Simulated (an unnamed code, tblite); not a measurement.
Species of one formula, C13H14O4PRe (singlet), each relaxed with r2SCAN-D4/def2-SVP in the unnamed code.

In the def2 sets Re takes a core potential; there is no spin–orbit coupling. The xTB rows come from tblite. Correlated methods freeze 22 core orbitals; core or outer-core shells of Re are correlated, in sets that lack core-valence functions. Single mean-field runs in def2-TZVP are fitted with def2-universal-jkfit.

Run but left out: HF/def2-SVP, MP2/def2-SVP (A: restricted singlet, unstable towards broken spin symmetry).

A: The restricted singlet is unstable towards broken spin symmetry in Hartree–Fock (as tested in another run); at PBE-D4/def2-SVP, PBE-D4/def2-TZVP, revPBE-D4/def2-TZVP, r2SCAN-D4/def2-TZVP and others this wasn't settled. B: The restricted singlet is unstable towards broken spin symmetry in Hartree–Fock (as tested in another run); at PBE-D4/def2-SVP, PBE-D4/def2-TZVP, revPBE-D4/def2-TZVP, r2SCAN-D4/def2-TZVP and others this wasn't settled.

Other spin states weren't relaxed.

A: trans-ReMe(PMe2Ph)(CO)4 (C₁₃H₁₄O₄PRe)

B: cis-ReMe(CO)4(PMe2Ph) (C₁₃H₁₄O₄PRe)

**Question.** Estimate their order by electronic energy at PBE0-D4/def2-TZVP, counted from the lowest.

**Answer.** B (0.0) < A (5.5), in kcal/mol.

**Question.** Do the other levels pick the same lowest one?

**Answer.** Not GFN2-xTB. Energies above each level's lowest (kcal/mol):

```
              level    A    B
           GFN1-xTB  2.0  0.0
           GFN2-xTB  0.0  2.3
    PBE-D4/def2-SVP  5.8  0.0
   PBE-D4/def2-TZVP  5.2  0.0
revPBE-D4/def2-TZVP  5.2  0.0
r2SCAN-D4/def2-TZVP  5.5  0.0
   PBE0-D4/def2-SVP  6.2  0.0
  PBE0-D4/def2-TZVP  5.5  0.0
   RPA@PBE/def2-SVP  4.5  0.0
```
Point groups (tolerance 0.1 Å): A not assigned, B not assigned. A and B have the same bonds, so they are conformers or stereoisomers.

Timing (inputs of 33 atoms), wall time on AMD EPYC 7R13: PBE0-D4/def2-SVP single point in the unnamed code (2 runs), 11 to 12 s each on one NVIDIA H100 GPU, with 2 threads. The times give a sense of scale. The hosts and some GPUs were shared, so the times are rough. The unnamed code was a development build.
